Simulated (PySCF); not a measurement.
C₆ coefficients of unlike pairs at PBE

Calculated with PySCF 2.14 from the dipole response of each species, C₆(A,B) = (3/π) ∫ α_A(iu) α_B(iu) du, in atomic units, from isotropic polarisabilities. For ions this is the dispersion term alone; charge-induced terms of lower order in 1/R come first.

```csv
species,configuration,basis,relativity,α (bohr³),C₆ (like pair)
Rn,[Rn] (1S),"aug-cc-pwCVTZ-DK3 with one added diffuse shell each of s, d, f type (12s10p9d6f1g)",spin-free X2C,35.74,441.8
O,[He] 2s2 2p4 (3P),aug-cc-pVTZ (5s4p3d2f),none,5.453,16.76
Zr²⁺,[Kr] 4d2 (3F),def2-QZVPPD with the def2 core potential (28 electrons) (7s5p4d3f2g),core potential,12.77,63.13
Sb,[Kr] 4d10 5s2 5p3 (4S),dyall-av2z (22s16p12d),none,47.23,520.9
```

Problem. Estimate C₆ for Sb with O.

Solution. The integral gives 85.10. The combination rule 2 C_A C_B / (C_A α_B/α_A + C_B α_A/α_B) gives 85.05 and the geometric mean 93.44.

No spin-orbit coupling is included.

The other pairs:

```csv
pair,C₆
"Zr²⁺, O",32.33
"O, Rn",84.09
"Zr²⁺, Rn",165.6
"Sb, Zr²⁺",171.6
"Sb, Rn",468.6
```
